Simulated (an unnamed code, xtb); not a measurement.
Breaking the Ge1–H3 bond in BrGeH3 (SMILES [GeH3][Br]) (multiplicity 1 held, fragments rigid). Energies count from the point at 1.533 Å.
Geometry at that point (charge 0, multiplicity 1):
```xyz
5

Ge    -1.14560     0.04679     0.00463
Br     1.18424    -0.04837    -0.00479
H     -1.53994     1.48382    -0.35410
H     -1.60696    -0.33232     1.41625
H     -1.64237    -0.95589    -1.04279
```

R- and RO- levels are restricted; in cc, def2 and unpolarised 6-31G sets they are followed outwards from rest. Unrestricted levels (U-) break spin symmetry where that is lower. Active spaces are followed from a long bond inwards. Curves can end on different states.

Cores are frozen in the correlated methods. Filled d and f shells under p-block atoms count as core.

The values were computed with the unnamed code (Gaussian basis) for Hartree–Fock, density functionals and correlated methods; xtb for the GFN methods. Values without a source in brackets are computed. The GFN methods have no spin term and hold the electronic entropy of 300 K.

| level | energy at R = 4.905 Å (eV) |
|---|---|
| GFN2-xTB | 4.022 |
| R-HF/cc-pVDZ | 7.388 |
| U-MP2/cc-pVDZ | 3.523 |
| R-SCS-MP2/cc-pVDZ | 4.343 |
| R-CCSD(T)/cc-pVDZ | 3.312 |
| R-CCSDT(Q)/cc-pVDZ | 3.619 |
| CASSCF(2,2)/cc-pVDZ | ? |
| FIC-MRCISD on CASSCF(2,2)/cc-pVDZ | 3.629 |
| FIC-MRCISD+Q on CASSCF(2,2)/cc-pVDZ | 3.649 |

Restricted CCSD(T) breaks down on a bond stretched this far: its value of 3.312 eV, well below the multireference CI values, reflects a failure of the method and is not the bond's true energy.

**Question.** Fill in the missing entries.

**Answer.** 
- CASSCF(2,2)/cc-pVDZ, energy at R = 4.905 Å (eV): 3.385

Doubts at one or more of the structures used: a restricted determinant that unrestricted orbitals would lower (R-HF/cc-pVDZ, R-SCS-MP2/cc-pVDZ, R-CCSD(T)/cc-pVDZ, R-CCSDT(Q)/cc-pVDZ); a spin-contaminated determinant (U-MP2/cc-pVDZ); other coupled-cluster roots lie near (R-CCSD(T)/cc-pVDZ, R-CCSDT(Q)/cc-pVDZ); T1 above 0.05 (R-CCSD(T)/cc-pVDZ, R-CCSDT(Q)/cc-pVDZ).

The unnamed code is an electronic-structure program.
